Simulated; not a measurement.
Computed with an electronic-structure code on PBE0-D4/def2-TZVP structures; ΔE is electronic, products minus reactants. CBS: MP2 limit from def2 TZ/QZ plus the TZ coupled-cluster correction, frozen cores. DFT in def2-TZVPP. For Se outer-core shells are correlated without core-valence functions, which leaves a few kJ/mol of doubt a bond. Scalar relativity is left out up to krypton. One conformer a species, not always the lowest. Close contacts that the SMILES don't draw, and that count in the energies: Se···B 2.35 Å in `CBC[SeH]`.

`CB[SiH2]S` + `C#CC[SeH]` → `CBC[SeH]` + `C#C[SiH2]S`  (redistribution)

```csv
level,ΔE (kcal/mol)
r2SCAN-D4,-26.4
MP2/def2-TZVPP,-29.7
```

Problem. What does CCSD(T)/CBS give? (Estimate.)

Solution. The calculation gave: -27.1 kcal/mol. The listed levels differ from it by 0.7, -2.6 kcal/mol.

Problem. What do rigid-rotor, harmonic-oscillator terms from PBE0-D4/def2-TZVP frequencies (298.15 K, 1 bar) make of the CCSD(T)/CBS value? (Best estimate.)

Solution. Computed: ΔZPE = +1.1 kcal/mol, ΔH = -26.5 kcal/mol, ΔS = -20 J/(mol·K), ΔG = -25.1 kcal/mol.

Largest T1 diagnostic among the species: 0.012.

Leaving LDA and LC-ωPBE aside and taking each functional with its dispersion term where it has one, the values, not all of them listed here, spread over 2.9 kcal/mol, from PBE-QIDH to CAM-B3LYP-D4. LDA lies −1.0 kcal/mol from PBE without D4. In def2-TZVPP, CCSD(T) changes the Hartree–Fock value by −5.5 kcal/mol (the triples alone add −1.2 kcal/mol) and MP2 changes it by −7.9 kcal/mol.

CCSD(T)/CBS has its own doubt, a few kJ/mol and more with outer-core shells, so smaller differences from it don't rank the levels.

Wall times of runs on species here (8 to 11 atoms): LC-wPBE/def2-TZVPP single point (4 runs), 2.4 to 3.4 s each; CAM-B3LYP-D4/def2-TZVPP single point (4 runs), 3 to 4.2 s each; PBE0-D4/def2-TZVP relaxation (4 runs), 21 to 40 s each; PBE0-D4/def2-TZVP vibrational analysis (4 runs), 2 to 2.7 min each. They ran on 2 to 4 threads of Arm Neoverse V1 or Arm Neoverse V2. The hosts were shared with other jobs. The program was a development build.
